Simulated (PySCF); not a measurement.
An unknown gives this computed stick spectrum. Method: PySCF, TDDFT CAM-B3LYP/def2-SVPD, vertical, gas phase, core orbitals frozen in the response. Geometries: GFN2-xTB, one conformer each.

```csv
state,ν̃ (cm⁻¹),f,"main configurations (H = HOMO, L = LUMO)"
S1,59250,0.0006,"H→L (77%), H→L+1 (9%)"
S2,64690,0.0075,"H-1→L (46%), H→L+2 (35%)"
S3,67390,0.0008,H-1→L+2 (79%)
S4,69650,0.0078,H-2→L (78%)
S5,74690,0.0058,H-3→L (74%)
S6,75390,0.0044,H→L+1 (78%)
S7,76660,0.013,"H-2→L+2 (63%), H-3→L+2 (22%)"
S8,78420,0.036,"H-1→L+1 (80%), H-1→L (8%)"
```

Triplets computed (Tamm–Dancoff): 6.29, 6.72, 6.98 eV.

Question: Which candidate is it?
A. `O=Cc1ccccc1F`
B. `CCC(=O)OCCO`
C. `N#CCOC(F)(F)F`

Answer: C. Its S1, at 7.35 eV, is the highest among the candidates; the nearest of the others has S1 at 6.06 eV. S1 is HOMO→LUMO (77%), HOMO→LUMO+1 (9%). Löwdin shares by element: HOMO nitrogen 44%, carbon 42% or more, oxygen 4%; LUMO carbon 40% or more, nitrogen 24%, oxygen 14% (atoms not listed hold the other 22%). At the same level the other candidates give, for their lowest levels:
- `O=Cc1ccccc1F`: 3.81 eV (f 0.000); 4.89 eV (f 0.052); 5.46 eV (f 0.240); 6.66 eV (f 0.213); 6.74 eV (f 0.000); T1 3.28 eV; HOMO -9.04, LUMO -1.10 eV
- `CCC(=O)OCCO`: 6.06 eV (f 0.001); 7.32 eV (f 0.016); 7.64 eV (f 0.019); 7.96 eV (f 0.039); 8.11 eV (f 0.049); T1 5.57 eV; HOMO -9.19, LUMO 0.96 eV

Shape of the structure used: `[N:1]#[C:2][CH2:3][O:4][C:5]([F:6])([F:7])[F:8]`: C2–C3–O4–C5 -71°, C3–O4–C5–F6 -54°.

Time and hardware: 3 timed runs behind this (TDDFT CAM-B3LYP/def2-SVPD; inputs of 10 to 18 atoms) took 36 s to 2.3 min of wall time each, on one thread of Arm Neoverse N1 (where recorded). Some hosts were shared, so the times are rough.
